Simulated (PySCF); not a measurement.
Computed with r2SCAN-D4/def2-TZVP in PySCF.

```python
import json, numpy as np
from pyscf import gto, dft
from fastk import lowrank_exchange
atoms = """
C     -1.062635     0.787730     0.299027
C     -0.278107    -0.461162    -0.079333
O     -0.517459    -0.845662    -1.441851
Si     1.598187    -0.225464     0.063984
H     -2.140402     0.615532     0.193843
H     -0.876148     1.072093     1.338381
H     -0.790848     1.628232    -0.344472
H     -0.568249    -1.281454     0.598553
H     -1.470912    -0.949063    -1.556532
H      2.028799     0.890135    -0.816897
H      2.310219    -1.470404    -0.315924
H      1.929955     0.114519     1.474035
"""
def scf(charge, spin, dm0=None):
    mol = gto.M(atom=atoms, basis='def2-tzvp', ecp={}, charge=charge, spin=spin, verbose=4, max_memory=5040)
    mf = dft.KS(mol, xc='r2scan').density_fit(auxbasis="def2-universal-jkfit")
    mf.disp = 'd4'
    mf.grids.level = 4
    mf.conv_tol = 1e-8
    mf.max_cycle = 60
    mf.kernel(dm0)
    if not mf.converged:
        mf = mf.newton().run(mf.mo_coeff, mf.mo_occ).undo_soscf()
    return mf
mf = scf(0, 0)
lowrank_exchange(mf)  # same exchange matrices as the stock routine, built faster for response steps
e, occ = np.ravel(mf.mo_energy), np.ravel(mf.mo_occ)
ev = 27.211386245988
occupied, empty = np.sort(e[occ > 0]) * ev, np.sort(e[occ == 0]) * ev
print("highest occupied levels (eV):", np.round(occupied[-6:], 3))
print("lowest empty levels (eV):", np.round(empty[:6], 3))
res = dict(converged=bool(mf.converged), energy=mf.e_tot, dispersion=float(mf.get_dispersion()) if mf.do_disp() else 0.0, nlc=bool(mf.do_nlc()), nao=mf.mol.nao, cycles=mf.cycles,
           occupied=occupied[-8:].tolist(), empty=empty[:8].tolist(), dipole=mf.dip_moment().tolist(), s2=float(mf.spin_square()[0]),
           mulliken=mf.mulliken_pop(verbose=3)[1].tolist(), meta_lowdin=mf.mulliken_meta(verbose=3)[1].tolist())
mf.grids = dft.gen_grid.Grids(mf.mol).set(level=2).build()  # coarser grid for the response steps
for singlet, n in ((True, 6), (False, 3)):
    td = mf.TDA(); td.singlet = singlet; td.nstates = n; td.conv_tol = 1e-4; td.kernel(); td.analyze(verbose=3)
    res["singlets" if singlet else "triplets"] = dict(e=(td.e * ev).tolist(), converged=np.ravel(td.converged).tolist(), f=td.oscillator_strength().tolist() if singlet else None)
dm = mf.make_rdm1()
res["vertical"] = []
for charge, spin in [(1, 1)]:
    ion = scf(charge, spin, np.array([dm / 2, dm / 2]) if dm.ndim == 2 else dm.sum(0))
    res["vertical"].append(dict(charge=charge, spin=spin, energy=ion.e_tot, converged=bool(ion.converged), s2=float(ion.spin_square()[0]), homo=float(np.ravel(ion.mo_energy)[np.ravel(ion.mo_occ) > 0].max() * ev)))
json.dump(res, open("result.json", "w"))
```

Output (fastk is a local helper that only speeds up exchange builds; the second block of atomic charges is the meta-Löwdin one):

```
nuclear repulsion = 174.628860871075
number of shells = 78
number of NR pGTOs = 265
number of NR cGTOs = 178
basis = def2-tzvp
ecp = {}

******** <class 'pyscf.df.df_jk.DFRKS'> ********
method = DFRKS
initial guess = minao
damping factor = 0
level_shift factor = 0
DIIS = <class 'pyscf.scf.diis.CDIIS'>
diis_start_cycle = 1
diis_space = 8
diis_damp = 0
SCF conv_tol = 1e-08
SCF conv_tol_grad = None
SCF max_cycles = 60
direct_scf = False
XC library pyscf.dft.libxc version 7.1.2
    S. Lehtola, C. Steigemann, M. J. T. Oliveira, and M. A. L. Marques,  SoftwareX 7, 1–5 (2018)
XC functionals = r2scan
    J. W. Furness, A. D. Kaplan, J. Ning, J. P. Perdew, and J. Sun,  J. Phys. Chem. Lett. 11, 8208–8215 (2020)
    J. W. Furness, A. D. Kaplan, J. Ning, J. P. Perdew, and J. Sun,  J. Phys. Chem. Lett. 11, 9248–9248 (2020)
    J. W. Furness, A. D. Kaplan, J. Ning, J. P. Perdew, and J. Sun,  J. Phys. Chem. Lett. 11, 8208–8215 (2020)
    J. W. Furness, A. D. Kaplan, J. Ning, J. P. Perdew, and J. Sun,  J. Phys. Chem. Lett. 11, 9248–9248 (2020)
radial grids:
    Treutler-Ahlrichs [JCP 102, 346 (1995); DOI:10.1063/1.469408] (M4) radial grids

becke partition: Becke, JCP 88, 2547 (1988); DOI:10.1063/1.454033
grids dens level: 4
symmetrized grids: False
small_rho_cutoff = 0
Initial guess from minao.
tot grids = 240064
Calc dispersion correction with DFTD4.
Parameters: xc=r2scan, atm=True
init E= -445.649238383712
  HOMO = -0.333842431177301  LUMO = -0.0334692935148258  gap/eV = 8.17357
cycle= 1 E= -445.583040917669  delta_E= 0.0662  |g|= 0.701  |ddm|= 2.36
  HOMO = -0.0865364119118226  LUMO = 0.0336601409204013  gap/eV = 3.27071
cycle= 2 E= -445.387019128814  delta_E= 0.196  |g|= 1.22  |ddm|= 1.71
  HOMO = -0.252807656847731  LUMO = 0.0139511208675853  gap/eV = 7.25888
cycle= 3 E= -445.675269271066  delta_E= -0.288  |g|= 0.126  |ddm|= 1.33
  HOMO = -0.246394964559331  LUMO = 0.0111669809043775  gap/eV = 7.00862
cycle= 4 E= -445.678134367255  delta_E= -0.00287  |g|= 0.0542  |ddm|= 0.111
  HOMO = -0.244916175471915  LUMO = 0.0119319898901046  gap/eV = 6.98919
cycle= 5 E= -445.6788170702  delta_E= -0.000683  |g|= 0.0113  |ddm|= 0.0409
  HOMO = -0.24627453422353  LUMO = 0.0116100354486603  gap/eV = 7.01740
cycle= 6 E= -445.678846622296  delta_E= -2.96e-05  |g|= 0.00395  |ddm|= 0.0118
  HOMO = -0.246169942556671  LUMO = 0.0116970410470999  gap/eV = 7.01692
cycle= 7 E= -445.678849937069  delta_E= -3.31e-06  |g|= 0.000978  |ddm|= 0.00288
  HOMO = -0.246276438272609  LUMO = 0.0116626015850732  gap/eV = 7.01888
cycle= 8 E= -445.678850149309  delta_E= -2.12e-07  |g|= 0.00025  |ddm|= 0.000989
  HOMO = -0.246280418153305  LUMO = 0.0116647626679053  gap/eV = 7.01905
cycle= 9 E= -445.678850167308  delta_E= -1.8e-08  |g|= 3.63e-05  |ddm|= 0.000277
  HOMO = -0.246282811275007  LUMO = 0.0116614729940476  gap/eV = 7.01902
cycle= 10 E= -445.678850167667  delta_E= -3.59e-10  |g|= 7.09e-06  |ddm|= 4.24e-05
  HOMO = -0.246280949950403  LUMO = 0.0116625673626647  gap/eV = 7.01900
Extra cycle  E= -445.678850167669  delta_E= -1.82e-12  |g|= 7.46e-06  |ddm|= 1.52e-05
converged SCF energy = -445.678850167669
highest occupied levels (eV): [-9.725 -9.079 -8.561 -8.475 -7.3   -6.702]
lowest empty levels (eV): [0.317 0.749 1.044 1.533 2.019 2.474]
Calc dispersion correction with DFTD4.
Parameters: xc=r2scan, atm=True
Dipole moment(X, Y, Z, Debye): -1.75421,  0.18219,  0.95169
 ** Mulliken atomic charges  **
charge of    0C =     -0.35247
charge of    1C =      0.01840
charge of    2O =     -0.45769
charge of    3Si =      0.23361
charge of    4H =      0.09753
charge of    5H =      0.11097
charge of    6H =      0.12173
charge of    7H =      0.06331
charge of    8H =      0.29323
charge of    9H =     -0.03930
charge of   10H =     -0.03866
charge of   11H =     -0.05064
 ** Mulliken atomic charges  **
charge of    0C =     -0.35787
charge of    1C =     -0.08571
charge of    2O =     -0.54833
charge of    3Si =      0.49131
charge of    4H =      0.10873
charge of    5H =      0.12163
charge of    6H =      0.11859
charge of    7H =      0.09573
charge of    8H =      0.33465
charge of    9H =     -0.09113
charge of   10H =     -0.08699
charge of   11H =     -0.10061
tot grids = 88528

******** <class 'pyscf.tdscf.rks.TDA'> for <class 'pyscf.df.df_jk.DFRKS'> ********
nstates = 6 singlet
deg_eia_thresh = 1.000e-03
wfnsym = None
conv_tol = 0.0001
eigh lindep = 1e-12
eigh level_shift = 0
eigh max_cycle = 100

Excitation energies (eV)
[7.02353669 7.5104685  7.71065825 7.76826852 8.15783565 8.27328803]

** Singlet excitation energies and oscillator strengths **
Excited State   1:      7.02354 eV    176.53 nm  f=0.0084
Excited State   2:      7.51047 eV    165.08 nm  f=0.0029
Excited State   3:      7.71066 eV    160.80 nm  f=0.0056
Excited State   4:      7.76827 eV    159.60 nm  f=0.0012
Excited State   5:      8.15784 eV    151.98 nm  f=0.0389
Excited State   6:      8.27329 eV    149.86 nm  f=0.0446

******** <class 'pyscf.tdscf.rks.TDA'> for <class 'pyscf.df.df_jk.DFRKS'> ********
nstates = 3 triplet
deg_eia_thresh = 1.000e-03
wfnsym = None
conv_tol = 0.0001
eigh lindep = 1e-12
eigh level_shift = 0
eigh max_cycle = 100

Excitation energies (eV)
[6.7257441  7.12082624 7.24122236]

** Triplet excitation energies and oscillator strengths **
Excited State   1:      6.72574 eV    184.34 nm  f=0.0000
Excited State   2:      7.12083 eV    174.11 nm  f=0.0000
Excited State   3:      7.24122 eV    171.22 nm  f=0.0000

nuclear repulsion = 174.628860871075
number of shells = 78
number of NR pGTOs = 265
number of NR cGTOs = 178
basis = def2-tzvp
ecp = {}

******** <class 'pyscf.df.df_jk.DFUKS'> ********
method = DFUKS
initial guess = minao
damping factor = 0
level_shift factor = 0
DIIS = <class 'pyscf.scf.diis.CDIIS'>
diis_start_cycle = 1
diis_space = 8
diis_damp = 0
SCF conv_tol = 1e-08
SCF conv_tol_grad = None
SCF max_cycles = 60
direct_scf = False
number electrons alpha = 21  beta = 20
XC library pyscf.dft.libxc version 7.1.2
    S. Lehtola, C. Steigemann, M. J. T. Oliveira, and M. A. L. Marques,  SoftwareX 7, 1–5 (2018)
XC functionals = r2scan
    J. W. Furness, A. D. Kaplan, J. Ning, J. P. Perdew, and J. Sun,  J. Phys. Chem. Lett. 11, 8208–8215 (2020)
    J. W. Furness, A. D. Kaplan, J. Ning, J. P. Perdew, and J. Sun,  J. Phys. Chem. Lett. 11, 9248–9248 (2020)
    J. W. Furness, A. D. Kaplan, J. Ning, J. P. Perdew, and J. Sun,  J. Phys. Chem. Lett. 11, 8208–8215 (2020)
    J. W. Furness, A. D. Kaplan, J. Ning, J. P. Perdew, and J. Sun,  J. Phys. Chem. Lett. 11, 9248–9248 (2020)
radial grids:
    Treutler-Ahlrichs [JCP 102, 346 (1995); DOI:10.1063/1.469408] (M4) radial grids

becke partition: Becke, JCP 88, 2547 (1988); DOI:10.1063/1.454033
grids dens level: 4
symmetrized grids: False
small_rho_cutoff = 0
tot grids = 240064
Calc dispersion correction with DFTD4.
Parameters: xc=r2scan, atm=True
init E= -445.678505511131
  alpha nocc = 21  HOMO = -0.246283373147581  LUMO = 0.0116616249091045
  beta  nocc = 20  HOMO = -0.268261807309313  LUMO = -0.24628337314758

WARN: HOMO -0.246283373147581 >= LUMO -0.24628337314758

cycle= 1 E= -445.214740870415  delta_E= 0.464  |g|= 0.421  |ddm|= 0.549
  alpha nocc = 21  HOMO = -0.48860017741698  LUMO = -0.285456693636846
  beta  nocc = 20  HOMO = -0.49448022504931  LUMO = -0.488003581051254

WARN: HOMO -0.48860017741698 >= LUMO -0.488003581051254

cycle= 2 E= -444.712212977767  delta_E= 0.503  |g|= 1.11  |ddm|= 0.949
  alpha nocc = 21  HOMO = -0.511463117642839  LUMO = -0.200124534821669
  beta  nocc = 20  HOMO = -0.511464254075609  LUMO = -0.497281640530982
  HOMO = -0.511463117643  LUMO = -0.497281640531  gap/eV = 0.38590
cycle= 3 E= -445.29476650773  delta_E= -0.583  |g|= 0.173  |ddm|= 0.737
  alpha nocc = 21  HOMO = -0.499122313995661  LUMO = -0.196129644255813
  beta  nocc = 20  HOMO = -0.496143427543801  LUMO = -0.492230426347271
  HOMO = -0.496143427544  LUMO = -0.492230426347  gap/eV = 0.10648
cycle= 4 E= -445.145373485767  delta_E= 0.149  |g|= 0.363  |ddm|= 0.619
  alpha nocc = 21  HOMO = -0.509251467622532  LUMO = -0.184433343441151
  beta  nocc = 20  HOMO = -0.496822856398839  LUMO = -0.473124279615849
  HOMO = -0.496822856399  LUMO = -0.473124279616  gap/eV = 0.64487
cycle= 5 E= -445.28991585148  delta_E= -0.145  |g|= 0.181  |ddm|= 0.639
  alpha nocc = 21  HOMO = -0.503508330334003  LUMO = -0.181676116249681
  beta  nocc = 20  HOMO = -0.492945354734147  LUMO = -0.473539028340816
  HOMO = -0.492945354734  LUMO = -0.473539028341  gap/eV = 0.52807
cycle= 6 E= -445.303557549293  delta_E= -0.0136  |g|= 0.0965  |ddm|= 0.117
  alpha nocc = 21  HOMO = -0.506533354685665  LUMO = -0.183774242342209
  beta  nocc = 20  HOMO = -0.495567848556051  LUMO = -0.476995076900318
  HOMO = -0.495567848556  LUMO = -0.4769950769  gap/eV = 0.50539
cycle= 7 E= -445.307051795453  delta_E= -0.00349  |g|= 0.0662  |ddm|= 0.0457
  alpha nocc = 21  HOMO = -0.507202437761041  LUMO = -0.185635624256293
  beta  nocc = 20  HOMO = -0.497512234261933  LUMO = -0.47984822879138
  HOMO = -0.497512234262  LUMO = -0.479848228791  gap/eV = 0.48066
cycle= 8 E= -445.30948043202  delta_E= -0.00243  |g|= 0.0352  |ddm|= 0.0589
  alpha nocc = 21  HOMO = -0.50249039798774  LUMO = -0.187566077507132
  beta  nocc = 20  HOMO = -0.497274719772373  LUMO = -0.482313518152672
  HOMO = -0.497274719772  LUMO = -0.482313518153  gap/eV = 0.40712
cycle= 9 E= -445.310501199876  delta_E= -0.00102  |g|= 0.0151  |ddm|= 0.0637
  alpha nocc = 21  HOMO = -0.500949329463417  LUMO = -0.18755743321313
  beta  nocc = 20  HOMO = -0.496985069420935  LUMO = -0.482225755838795
  HOMO = -0.496985069421  LUMO = -0.482225755839  gap/eV = 0.40162
cycle= 10 E= -445.310619527983  delta_E= -0.000118  |g|= 0.00694  |ddm|= 0.0128
  alpha nocc = 21  HOMO = -0.500668213049019  LUMO = -0.187789311618886
  beta  nocc = 20  HOMO = -0.497572953344131  LUMO = -0.482485090730804
  HOMO = -0.497572953344  LUMO = -0.482485090731  gap/eV = 0.41056
cycle= 11 E= -445.31064086699  delta_E= -2.13e-05  |g|= 0.00543  |ddm|= 0.0113
  alpha nocc = 21  HOMO = -0.50068635453349  LUMO = -0.187674612664328
  beta  nocc = 20  HOMO = -0.497673715600084  LUMO = -0.482397830305913
  HOMO = -0.4976737156  LUMO = -0.482397830306  gap/eV = 0.41568
cycle= 12 E= -445.310653468253  delta_E= -1.26e-05  |g|= 0.0024  |ddm|= 0.00494
  alpha nocc = 21  HOMO = -0.500539959445678  LUMO = -0.187652435469765
  beta  nocc = 20  HOMO = -0.497684254860587  LUMO = -0.482384388185441
  HOMO = -0.497684254861  LUMO = -0.482384388185  gap/eV = 0.41633
cycle= 13 E= -445.310656297324  delta_E= -2.83e-06  |g|= 0.00129  |ddm|= 0.00404
  alpha nocc = 21  HOMO = -0.500723570443604  LUMO = -0.187653418385931
  beta  nocc = 20  HOMO = -0.497826136198688  LUMO = -0.482391849790989
  HOMO = -0.497826136199  LUMO = -0.482391849791  gap/eV = 0.41999
cycle= 14 E= -445.310657086705  delta_E= -7.89e-07  |g|= 0.000483  |ddm|= 0.00146
  alpha nocc = 21  HOMO = -0.50073096730514  LUMO = -0.187635310801028
  beta  nocc = 20  HOMO = -0.497809722695849  LUMO = -0.482370132587478
  HOMO = -0.497809722696  LUMO = -0.482370132587  gap/eV = 0.42013
cycle= 15 E= -445.310657201203  delta_E= -1.14e-07  |g|= 0.000132  |ddm|= 0.000702
  alpha nocc = 21  HOMO = -0.500739976154187  LUMO = -0.187634010345317
  beta  nocc = 20  HOMO = -0.497814628473692  LUMO = -0.482368834993518
  HOMO = -0.497814628474  LUMO = -0.482368834994  gap/eV = 0.42030
cycle= 16 E= -445.310657213182  delta_E= -1.2e-08  |g|= 3.64e-05  |ddm|= 0.000211
  alpha nocc = 21  HOMO = -0.500738380592652  LUMO = -0.187637504463426
  beta  nocc = 20  HOMO = -0.497812289025704  LUMO = -0.482372761461797
  HOMO = -0.497812289026  LUMO = -0.482372761462  gap/eV = 0.42013
cycle= 17 E= -445.310657212841  delta_E= 3.42e-10  |g|= 5.42e-05  |ddm|= 7.14e-05
  alpha nocc = 21  HOMO = -0.500745376252492  LUMO = -0.187629676291052
  beta  nocc = 20  HOMO = -0.497814827696249  LUMO = -0.482358940423679
  HOMO = -0.497814827696  LUMO = -0.482358940424  gap/eV = 0.42058
Extra cycle  E= -445.310657171756  delta_E= 4.11e-08  |g|= 0.000297  |ddm|= 0.00035
converged SCF energy = -445.310657171756  <S^2> = 0.75395572  2S+1 = 2.0039518
```

Cost: very roughly 4 core-minutes.
